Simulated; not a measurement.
Input: A basis named .json is the Basis Set Exchange file of that set.

Input:
```yaml
crystal:
  periodic: [false, false, false]
  atoms:
    - {symbol: Sr, position_ang: [0.21449557, -0.11091325, -0.16384596]}
    - {symbol: F, position_ang: [-0.68239543, 1.67362700, -0.92907557]}
    - {symbol: F, position_ang: [-0.22325252, -1.20532662, 1.62086962]}
basis:
  gaussian:
    orbitals: def2-QZVPP.json
hamiltonian:
  xc: {name: PBE0}
```

What final total energy does it print?

-230.45440 Eh (PBE0/def2-QZVPP). The basis has 177 functions.
